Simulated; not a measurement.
The Ga1–F4 bond of FGaH4O (SMILES O.[F][GaH2]) is stretched (multiplicity 1, the rest rigid).
Geometry at rest (charge 0, multiplicity 1):
| atom | x (Å) | y (Å) | z (Å) |
|---|---|---|---|
| Ga | 0.3546 | -0.4193 | -0.0457 |
| H | 0.6278 | -1.1926 | 1.2783 |
| H | 1.2666 | -0.1870 | -1.2956 |
| F | -1.4140 | -0.2832 | -0.4327 |
| O | 0.0384 | 1.6280 | 0.6115 |
| H | -0.9085 | 1.5997 | 0.3859 |
| H | 0.4416 | 2.3020 | 0.0500 |

Cores are frozen in the correlated methods. Filled d and f shells under p-block atoms count as core.

The values were computed with an electronic-structure code (Gaussian basis) for Hartree–Fock, density functionals and correlated methods. Values without a source in brackets are computed.

FIC-MRCISD+Q on CASSCF(6,4)/cc-pVDZ, total energies (hartree):

```tsv
R (Å)	CASSCF	MRCISD	weight c² of the reference
1.816	-2099.922907	-2100.350977	0.90270
3.177	-2099.774913	-2100.196283	0.90093
5.810	-2099.735498	-2100.140359	0.90447
```

Task: Add the Davidson correction (E_MRCISD − E_CASSCF)(1 − c²)/c² and give the energies above the first point at the three levels.

Result: 
Corrections (hartree): -0.046140, -0.046337, -0.042762. Above the first point (kcal/mol):
- R = 3.177 Å: CASSCF 92.9, MRCISD 97.1, with the correction 96.9
- R = 5.810 Å: CASSCF 117.6, MRCISD 132.2, with the correction 134.3

Doubts at one or more of the structures used: active orbitals that take no part (FIC-MRCISD+Q on CASSCF(6,4)/cc-pVDZ).

The program is a quantum-chemistry and plane-wave code.
